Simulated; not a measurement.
Reactions of C$_{2}$H$_{8}$BGa, SMILES `C[B](C)[GaH2]`.

Isolated molecules relaxed with PBE0-D4/def2-TZVP; ΔE leaves out vibrations. CCSD(T)/CBS adds triple-zeta CCSD(T) − MP2 to the extrapolated MP2 energy (def2 sets, frozen cores). This one scheme is used for every species, atoms too. For atomizations the MP2-based limit and the directly extrapolated one differ by several kJ/mol either way, and by 10 to 25 for some Ge, Se and Sn compounds, so smaller differences from it don't rank the levels. Functionals use def2-TZVPP. Open shells (•) are unrestricted, without spin–orbit coupling. Spin–orbit coupling would lower the free atoms: a little for B, C; clearly for Ga. For Ga outer-core shells are correlated without core-valence functions, so the limit isn't a true one: a few kJ/mol of doubt a bond, and 10 to 20 or more in all where bonds break to atoms. Scalar relativity is left out up to krypton. One conformer a species, not always the lowest.

| reaction | ωB97M-V (eV) | B2PLYP (eV) | PBE0-D4 (eV) | CCSD/CBS(def2) (eV) |
| --- | --- | --- | --- | --- |
| `C[B](C)[GaH2]` + H₂O → `CB(C)O` + `[GaH3]` | -1.73 | -1.74 | -1.61 | -1.60 |
| `C[B](C)[GaH2]` → `C[BH][GaH2]` + `[CH2]` (triplet) | 5.04 | 4.91 | 5.01 | 4.89 |
| `C[B](C)[GaH2]` → `C[B]C`• + `[GaH2]`• | 3.32 | 3.16 | 3.20 | 3.38 |
| `C[B](C)[GaH2]` + SiH₄ → `C[B]([SiH3])[GaH2]` + CH₄ | 0.15 | 0.14 | 0.05 | 0.12 |
| `C[B](C)[GaH2]` + `OCCO` → `CB(C)CO` + `O[CH2][GaH2]` | -0.07 | -0.05 | 0.01 | -0.03 |
| `C[B](C)[GaH2]` + NH₃ → `C[B](N)[GaH2]` + CH₄ | -1.43 | -1.46 | -1.39 | -1.38 |
| `C[B](C)[GaH2]` → B• + 2 C• + Ga• + 8 H• | 42.47 | 41.98 | 42.56 | 41.93 |
| `C[B](C)[GaH2]` + CH₃SH → `CSB(C)C` + `[GaH3]` | -1.22 | -1.19 | -1.19 | -1.12 |
| `C[B](C)[GaH2]` + `N#CO` → `N#C[O][GaH2]` + `CBC` | -1.29 | -1.39 | -1.19 | -1.27 |
| `C[B](C)[GaH2]` + `C=C=N` → `C=C=NB(C)C` + `[GaH3]` | -1.42 | -1.48 | -1.41 | -1.34 |

Task: Give the CCSD(T)/CBS values in the same order. (Best estimate.)

Result: the program gave: -1.58, 5.01, 3.46, 0.10, -0.02, -1.39, 42.34, -1.16, -1.25, -1.35 eV.

Largest T1 diagnostic: 0.015, for `N#C[O][GaH2]`.

Wall times of runs on species here (3 to 14 atoms): PBE0-D4/def2-TZVPP single point (23 runs), 0.2 to 5.5 s each on 2 to 4 threads; wB97M-V/def2-TZVPP single point (23 runs), 0.55 to 20 s each on 2 to 4 threads; CCSD(T)/def2-TZVPP single point (23 runs), 0.3 s to 19 min each on 2 to 4 threads, plus one NVIDIA H100 GPU for 3 of the runs; PBE0-D4/def2-TZVP vibrational analysis (19 runs), 0.8 s to 5.3 min each on 2 to 4 threads. They ran on various AMD EPYC, Arm Neoverse and Intel Xeon processors (where recorded). Some hosts and some GPUs were shared, so the times are rough. The program was a development build.
